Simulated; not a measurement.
A set of 12 reactions (ligand exchange), with CCSD(T)/CBS values in kJ/mol:

| reaction | ΔE |
| --- | --- |
| `CB[SiH2][SiH2]F` + H₂S → `CB[SiH2]S` + `F[SiH3]` | -58.5 |
| `B[SiH](C)OC` + `CN[SiH2][SiH3]` → `BN(C)[SiH2][SiH3]` + `CO[SiH2]C` | -181.5 |
| `CS[CH2][GeH3]` + `BS` → `B[S][GeH3]` + `CSC` | -55.2 |
| `O[SiH](O)N[SiH3]` + `CBN[SiH3]` → `CBN([SiH3])[SiH3]` + `N[SiH](O)O` | 18.8 |
| `CB[SiH2][SiH2]F` + `O[SiH2]S` → `O[SiH2]S[SiH2]F` + `CB[SiH3]` | -73.4 |
| `C=C[N]([GeH3])[SiH2]Cl` + `OCF` → `FCO[SiH2]Cl` + `C=C[NH][GeH3]` | -20.6 |
| `CC1=CC(C)=[O+][B-](C)(O)O1` + H–F → `CC1=CC(C)=[O+][B-](O)(F)O1` + CH₄ | -149.8 |
| `O[SiH](O)N[SiH3]` + `OC[SiH2]Cl` → `[SiH3]OC[SiH2]Cl` + `N[SiH](O)O` | -29.7 |
| `B[SiH](C)OC` + `C=[C](O)[GeH3]` → `BO[C](=C)[GeH3]` + `CO[SiH2]C` | -171.4 |
| `C=C[SiH2][NH][GeH3]` + `S[SiH](Cl)Cl` → `C=C[SiH2]S[SiH](Cl)Cl` + `[NH2][GeH3]` | -10.6 |
| `FC[O][GeH3]` + HCl → `[Cl][GeH3]` + `OCF` | -45.6 |
| `O=C(O)[CH2][GaH2]` + `[CH3][AlH][OH]` → `[CH3][AlH][O][GaH2]` + `CC(=O)O` | -78.8 |

Computed with an electronic-structure code on PBE0-D4/def2-TZVP structures; ΔE is electronic, products minus reactants. CCSD(T)/CBS is the MP2 limit (def2-TZVPP, def2-QZVPP) plus CCSD(T) − MP2 in def2-TZVPP, frozen cores. This one scheme is used for every species. DFT in def2-TZVPP. B3LYP here is the variant with VWN-RPA as its local correlation; programs differ in this. For Ga, Ge outer-core shells are correlated without core-valence functions, which leaves a few kJ/mol of doubt a bond. Scalar relativity is left out up to krypton. Each species was taken in one conformer, which may not be the lowest. Close contacts that the SMILES don't draw, and that count in the energies: Ga···O 2.50 Å in `O=C(O)[CH2][GaH2]`.

Q: Give the mean, mean absolute and largest difference (level minus CCSD(T)/CBS, kJ/mol) for: r2SCAN-D4, B3LYP-D4, ωB97X-V, ωB97M-V, B2PLYP, PBE0, HF/def2-TZVPP, SCS-MP2/def2-TZVPP, CCSD/def2-TZVPP, CCSD(T)/def2-TZVPP, HF/def2-QZVPP, HF/CBS(def2), MP2/CBS(def2), CCSD/CBS(def2). (Estimate.)

A: The calculation gave: 
| level | mean | mean absolute | largest |
| --- | --- | --- | --- |
| r2SCAN-D4 | -1.6 | 4.9 | -14.1 |
| B3LYP-D4 | -2.1 | 4.0 | -10.3 |
| ωB97X-V | -0.9 | 3.6 | -8.5 |
| ωB97M-V | -2.3 | 3.1 | -8.2 |
| B2PLYP | -3.5 | 5.5 | -13.6 |
| PBE0 | 0.6 | 6.4 | -10.4 |
| HF/def2-TZVPP | -8.9 | 15.9 | -37.1 |
| SCS-MP2/def2-TZVPP | -3.4 | 4.8 | -9.3 |
| CCSD/def2-TZVPP | -0.5 | 3.2 | 8.0 |
| CCSD(T)/def2-TZVPP | 0.0 | 2.0 | -3.7 |
| HF/def2-QZVPP | -9.2 | 16.3 | -37.0 |
| HF/CBS(def2) | -9.2 | 16.3 | -37.0 |
| MP2/CBS(def2) | -2.9 | 4.6 | -10.3 |
| CCSD/CBS(def2) | -0.4 | 2.3 | 4.3 |

The largest T1 diagnostic in the set is 0.016, for `CC1=CC(C)=[O+][B-](O)(F)O1` (customary mark 0.02).

CCSD(T)/CBS is a level of theory with its own doubt, and the functionals carry their triple-zeta basis error, so these figures describe this set and don't rank the functionals.

Wall times of runs on species here (2 to 21 atoms): PBE0-D4/def2-TZVPP single point (42 runs), 0.15 to 9.5 s each on 2 to 4 threads, plus one NVIDIA H100 GPU for 6 of the runs; r2SCAN-D4/def2-TZVPP single point (42 runs), 0.45 to 9.5 s each on 2 to 4 threads, plus one NVIDIA H100 GPU for 6 of the runs; B97M-V/def2-TZVPP single point (36 runs), 0.45 to 14 s each on 2 to 4 threads, plus one NVIDIA H100 GPU for 4 of the runs; wB97M-V/def2-TZVPP single point (42 runs), 0.55 to 18 s each on 2 to 4 threads, plus one NVIDIA H100 GPU for 6 of the runs; PBE0-D4/def2-TZVP relaxation (42 runs), 0.6 s to 2.7 min each on 2 to 4 threads, plus one NVIDIA H100 GPU for 6 of the runs; PBE0-D4/def2-TZVP vibrational analysis (34 runs), 1.2 s to 4.5 min each on 2 to 4 threads, plus one NVIDIA H100 GPU for 2 of the runs. They ran on various AMD EPYC and Arm Neoverse processors (where recorded). Some hosts and some GPUs were shared, and the program was a development build.
